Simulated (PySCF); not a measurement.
Someone meant to run PBE0/6-31G, IEF-PCM(water) (PySCF) on C4H9Cl, charge -1, doublet, at the geometry of the source list (a state made from the parent by changing its charge; the spin is typed, not shown lowest) (in this run its highest filled SCF level lies above zero, so its values depend strongly on the basis, on diffuse functions most of all).

PySCF was given this input:
```python
from pyscf import gto, scf, dft, solvent

mol = gto.M(
    atom='''
C    -0.286900    1.428400   -0.009500
C     0.029500   -0.019900    0.335200
C     1.358300   -0.457800   -0.266200
C    -1.102200   -0.948900   -0.080100
Cl    0.186900   -0.127200    2.132600
H    -0.402000    1.530600   -1.087000
H    -1.209600    1.744000    0.471900
H     0.515900    2.084600    0.318900
H     2.164200    0.189400    0.072400
H     1.591300   -1.479700    0.022900
H     1.301900   -0.406600   -1.351900
H    -1.215100   -0.928100   -1.162200
H    -2.039900   -0.637900    0.375200
H    -0.892500   -1.971000    0.227800
''',
    basis='6-31g',
    charge=-1,
    spin=1,
    verbose=4,
)

mf = dft.UKS(mol)
mf.xc = 'pbe0'
mf = mf.PCM()
mf.with_solvent.method = 'IEF-PCM'
mf.with_solvent.eps = 1.78
mf.kernel()
```

The log (banner, timings and long lists left out):

```
PySCF version 2.14.0

[INPUT] verbose = 4
[INPUT] num. atoms = 14
[INPUT] num. electrons = 51
[INPUT] charge = -1
[INPUT] spin (= nelec alpha-beta = 2S) = 1
[INPUT] symmetry False subgroup None
[INPUT] Mole.unit = angstrom
[INPUT] Symbol           X                Y                Z      unit          X                Y                Z       unit  Magmom
[...]
nuclear repulsion = 242.323479687184
number of shells = 45
number of NR pGTOs = 170
number of NR cGTOs = 67
basis = 6-31g
ecp = {}

******** <class 'pyscf.solvent._attach_solvent.PCMUKS'> ********
method = PCMUKS
initial guess = minao
damping factor = 0
level_shift factor = 0
DIIS = <class 'pyscf.scf.diis.CDIIS'>
diis_start_cycle = 1
diis_space = 8
diis_damp = 0
SCF conv_tol = 1e-09
SCF conv_tol_grad = None
SCF max_cycles = 50
direct_scf = True
direct_scf_tol = 1e-13
number electrons alpha = 26  beta = 25
XC library pyscf.dft.libxc version 7.1.2
    S. Lehtola, C. Steigemann, M. J. T. Oliveira, and M. A. L. Marques,  SoftwareX 7, 1–5 (2018)
XC functionals = pbe0
    C. Adamo and V. Barone,  J. Chem. Phys. 110, 6158 (1999)
    M. Ernzerhof and G. E. Scuseria,  J. Chem. Phys. 110, 5029 (1999)
radial grids:
    Treutler-Ahlrichs [JCP 102, 346 (1995); DOI:10.1063/1.469408] (M4) radial grids

becke partition: Becke, JCP 88, 2547 (1988); DOI:10.1063/1.454033
pruning grids: <function nwchem_prune>
grids dens level: 3
symmetrized grids: False
atomic radii adjust function: <function treutler_atomic_radii_adjust>
small_rho_cutoff = 0
******** <class 'pyscf.solvent.pcm.PCM'> (In testing) ********

WARN: PCM is an experimental feature. It is still in testing.
Features and APIs may be changed in the future.

lebedev_order = 29 (302 grids per sphere)
eps = 1.78
frozen = False
Set gradient conv threshold to 3.16228e-05
tot grids = 163624
PCM E_diel = -0.000152711713459602
Solvent Energy = -0.000152711713459602
init E= -617.949168730567

PCM E_diel = -0.0447738547081204
Solvent Energy = -0.0447738547081204
cycle= 1 E= -617.45938747424  delta_E= 0.49  |g|= 0.39  |ddm|= 4.38
PCM E_diel = -0.0346644450225561
Solvent Energy = -0.0346644450225561
cycle= 2 E= -617.422279456812  delta_E= 0.0371  |g|= 0.475  |ddm|= 4.56
PCM E_diel = -0.0397006557218405
Solvent Energy = -0.0397006557218405
cycle= 3 E= -617.554849133554  delta_E= -0.133  |g|= 0.0712  |ddm|= 3.23
PCM E_diel = -0.0393479016013076
Solvent Energy = -0.0393479016013076
cycle= 4 E= -617.557352622191  delta_E= -0.0025  |g|= 0.0103  |ddm|= 0.233
PCM E_diel = -0.0394499910612642
Solvent Energy = -0.0394499910612642
cycle= 5 E= -617.557458996711  delta_E= -0.000106  |g|= 0.00344  |ddm|= 0.169
PCM E_diel = -0.0394496917397579
Solvent Energy = -0.0394496917397579
cycle= 6 E= -617.557476418007  delta_E= -1.74e-05  |g|= 0.00199  |ddm|= 0.0593
PCM E_diel = -0.0394800042811319
Solvent Energy = -0.0394800042811319
cycle= 7 E= -617.55748996108  delta_E= -1.35e-05  |g|= 0.000975  |ddm|= 0.0899
PCM E_diel = -0.0394944473269064
Solvent Energy = -0.0394944473269064
cycle= 8 E= -617.557494033403  delta_E= -4.07e-06  |g|= 0.000267  |ddm|= 0.0597
PCM E_diel = -0.0394980364351157
Solvent Energy = -0.0394980364351157
cycle= 9 E= -617.557494575312  delta_E= -5.42e-07  |g|= 0.000106  |ddm|= 0.0231
PCM E_diel = -0.039500279550185
Solvent Energy = -0.039500279550185
cycle= 10 E= -617.557494654679  delta_E= -7.94e-08  |g|= 1.97e-05  |ddm|= 0.0109
PCM E_diel = -0.0395004212059581
Solvent Energy = -0.0395004212059581
cycle= 11 E= -617.55749465686  delta_E= -2.18e-09  |g|= 4.45e-06  |ddm|= 0.00192
PCM E_diel = -0.0395004228022654
Solvent Energy = -0.0395004228022654
cycle= 12 E= -617.55749465687  delta_E= -9.89e-12  |g|= 2.77e-06  |ddm|= 5.98e-05
PCM E_diel = -0.0395003970738942
Solvent Energy = -0.0395003970738942
Extra cycle  E= -617.557494656884  delta_E= -1.4e-11  |g|= 2.6e-06  |ddm|= 6.13e-05
converged SCF energy = -617.557494656884  <S^2> = 0.75212314  2S+1 = 2.002122
```

Task: Why isn't this the intended calculation, and what should change?

Result: The optical dielectric constant of water was typed for the static one. The run ends without an error, but with the wrong result: -617.55749 Eh against -617.61055 Eh for the correct input (33.29 kcal/mol). Mend: 78.3553.
```diff
 mf.with_solvent.method = 'IEF-PCM'
-mf.with_solvent.eps = 1.78
+mf.with_solvent.eps = 78.3553
 mf.kernel()
```
